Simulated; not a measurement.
Values are calculated unless marked as measured or tabulated.
All-electron atom: Lv I in [Rn] 5f14 6d10 7s2 7p4 (a chosen configuration; the ground configuration is not known). Code: a radial shooting solver on a logarithmic mesh with Libxc functionals. Model: Dirac Kohn-Sham, LDA (Slater exchange, VWN5 correlation), spin-unpolarised, spherical densities, point nucleus; open shells are shared between the two j in proportion to 2j + 1.

Unscreened Slater integrals over Kohn-Sham orbitals (cm^-1). Large and small components are both included.

integral          value
F0(7p3/2,7p3/2)   59345
F2(7p3/2,7p3/2)   31650
F0(7p3/2,7p1/2)   68210
G2(7p3/2,7p1/2)   28377
F0(7p3/2,7s1/2)   71206
G1(7p3/2,7s1/2)   26686
F0(7p3/2,6d5/2)   74138
F2(7p3/2,6d5/2)   22892
G1(7p3/2,6d5/2)  8602.5
G3(7p3/2,6d5/2)  7137.1
F0(7p1/2,7p1/2)   84850
F0(7p1/2,7s1/2)   91795
G1(7p1/2,7s1/2)   61122
F0(7p1/2,6d5/2)   99719
G3(7p1/2,6d5/2)   23078
F0(7s1/2,7s1/2)  101210
F0(7s1/2,6d5/2)  113250
G2(7s1/2,6d5/2)   40728
F0(6d5/2,6d5/2)  135970
F2(6d5/2,6d5/2)   72894
F4(6d5/2,6d5/2)   49305

Timing: the calculation behind this needed 0.31 s of wall time on one thread (processor not recorded).
